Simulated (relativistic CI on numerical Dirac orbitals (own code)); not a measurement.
# What each ingredient does to the levels of Rf⁴³⁺

Base calculation: Dirac-Coulomb-Breit CI, orbitals from a KLI potential per configuration, QED by a radiative potential, unscaled Slater integrals.

CI space (outside the closed core [Kr]): 4d¹⁰4f¹⁴5s, 4d¹⁰4f¹⁴5p, 4d¹⁰4f¹⁴5d, 4d¹⁰4f¹³5s², 4d¹⁰4f¹⁴5f, 4d¹⁰4f¹⁴5g, 4d¹⁰4f¹³5s5p, 4d¹⁰4f¹⁴6s, 4d¹⁰4f¹³5s5d, 4d⁹4f¹⁴5s², 4d¹⁰4f¹⁴6p, 4d¹⁰4f¹³5s5f, 4d¹⁰4f¹⁴6d, 4d⁹4f¹⁴5s5p, 4d¹⁰4f¹³5s6s, 4d¹⁰4f¹⁴6f, 4d¹⁰4f¹³5s5g. Double excitations out of closed p, d and f shells are left out; levels of such configurations are missing from the list, as are those of other unlisted configurations, and high levels can miss mixing partners.

Variants: (1) valence Slater integrals scaled by 0.9; (2) configuration mixing switched off. Shifts of the energy above 4d¹⁰4f¹⁴5s ²S1/2, in eV, for the lowest level and the first level of each name with at least 55 % of one term (blank where a level changes its place among those of its configuration and J or its character, or is not in the variant):

```tsv
Level	Base	Δ(1)	Δ(2)
4d¹⁰4f¹⁴5s ²S1/2	0.000	0.000	0.000
4d¹⁰4f¹⁴5p ²P°1/2	94.814	+0.067	+0.372
4d¹⁰4f¹⁴5p ²P°3/2	263.694	+0.062	+0.291
4d¹⁰4f¹³5s² ²F°7/2	304.589	+0.076	+0.375
4d¹⁰4f¹³5s² ²F°5/2	328.992	+0.060	+0.366
4d¹⁰4f¹⁴5d ²D3/2	408.589	+0.032	+0.130
4d¹⁰4f¹³5s5p ⁴G5/2	413.198	+0.744	-0.048
4d¹⁰4f¹⁴5d ²D5/2	439.118	-0.002	-0.067
4d¹⁰4f¹³5s5p ⁴G11/2	558.531	+0.632	-0.047
4d¹⁰4f¹³5s5p ²D3/2	560.423	+0.467	-0.060
4d¹⁰4f¹³5s5p ⁴F9/2	562.138	+0.274	-0.060
4d¹⁰4f¹³5s5p ⁴D1/2	581.443	+0.785	-0.057
4d¹⁰4f¹³5s5p ⁴D3/2	583.576	+0.554	-0.044
4d¹⁰4f¹³5s5p ²F5/2	600.594	-1.206	-0.015
4d¹⁰4f¹⁴5f ²F°5/2	615.350	+0.005	-0.025
4d¹⁰4f¹⁴5f ²F°7/2	623.566	+0.006	-0.029
4d¹⁰4f¹³5s5d ⁴P°5/2	706.905	+0.790	+0.910
4d¹⁰4f¹⁴6s ²S1/2	724.767	+0.049	+0.148
4d¹⁰4f¹³5s5d ⁴H°7/2	733.702	+0.404	-0.068
4d¹⁰4f¹³5s5d ⁴D°1/2	736.525	+0.336	+0.444
4d¹⁰4f¹³5s5d ⁴G°5/2	739.010	-0.057	+0.055
4d¹⁰4f¹³5s5d ⁴H°13/2	739.027	+0.465	-0.072
```

At this charge energies of transitions that change n are usually good to better than 1 %, and those within a shell (Δn = 0) to a few per cent.

Ionisation energy from the two ground configurations alone: base 1889.33 eV.

LS names give the leading component of a level, which can be under half, so a name can repeat, a term be missing and a line seem to break the LS rules.

Cost: 3 timed runs behind this needed 1.3 s of wall time each, on one thread of Arm Neoverse V1. The hosts were shared with other jobs.
